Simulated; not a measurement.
Q: Species: Ra11+. Configuration: [Xe] 4f14 5d9. Method: scalar-relativistic Kohn-Sham, r2SCAN, spin-polarised, spherical densities, finite nucleus; open shells are filled with parallel spins first (spin-orbit coupling, left out, can overturn this in heavy ions); meta-GGA in the generalised Kohn-Sham scheme; Fermi nuclear charge, rms radius 5.7211 fm; computed with a radial shooting solver on a logarithmic mesh with Libxc functionals. Some entries of the table are withheld. Estimate them.

| orbital | occ. | eigenvalue (hartree) | <r^2> (bohr^2) | <1/r> (bohr^-1) |
|---|---|---|---|---|
| 1s down | 1 | -3836.842 | 0.0002964 | 113.5 |
| 1s up | 1 | -3836.842 | 0.0002964 | 113.5 |
| 2s up | 1 | -711.2812 | 0.004452 | 26.74 |
| 2s down | 1 | -711.2711 | 0.004452 | 26.74 |
| 2p up | 3 | -600.4168 | 0.003897 | 22.83 |
| 2p down | 3 | -600.4085 | 0.003897 | 22.83 |
| 3s up | 1 | -181.3868 | 0.02849 | 9.899 |
| 3s down | 1 | -181.3849 | 0.02849 | 9.899 |
| 3p up | 3 | -150.1181 | 0.03009 | 8.783 |
| 3p down | 3 | -150.1154 | 0.03009 | 8.783 |
| 3d up | 5 | -120.9996 | 0.02503 | 8.180 |
| 3d down | 5 | -120.9931 | 0.02503 | 8.180 |
| 4s up | 1 | -49.22333 | 0.1331 | 4.295 |
| 4s down | 1 | -49.21596 | 0.1332 | 4.294 |
| 4p up | 3 | -38.94484 | 0.1537 | 3.822 |
| 4p down | 3 | -38.93901 | 0.1537 | 3.822 |
| 4d up | 5 | -27.89441 | 0.1693 | 3.449 |
| 4d down | 5 | -27.88709 | 0.1693 | 3.448 |
| 4f up | 7 | -15.97386 | 0.1760 | 3.092 |
| 4f down | 7 | -15.96481 | 0.1758 | 3.093 |
| 5s up | 1 | -14.78026 | 0.5916 | 1.897 |
| 5s down | 1 | -14.73891 | 0.5906 | 1.900 |
| 5p up | 3 | -11.66755 | 0.7391 | 1.657 |
| 5p down | 3 | -11.61923 | 0.7384 | 1.659 |
| 5d up | 5 | (1) | (2) | 1.391 |
| 5d down | 4 | (3) | (4) | 1.391 |

A: 
(1) 5d up eigenvalue (hartree): -8.14740
(2) 5d up <r^2> (bohr^2): 1.003
(3) 5d down eigenvalue (hartree): -8.09680
(4) 5d down <r^2> (bohr^2): 1.004

The run behind this took 0.22 s of wall time on one thread (processor not recorded).
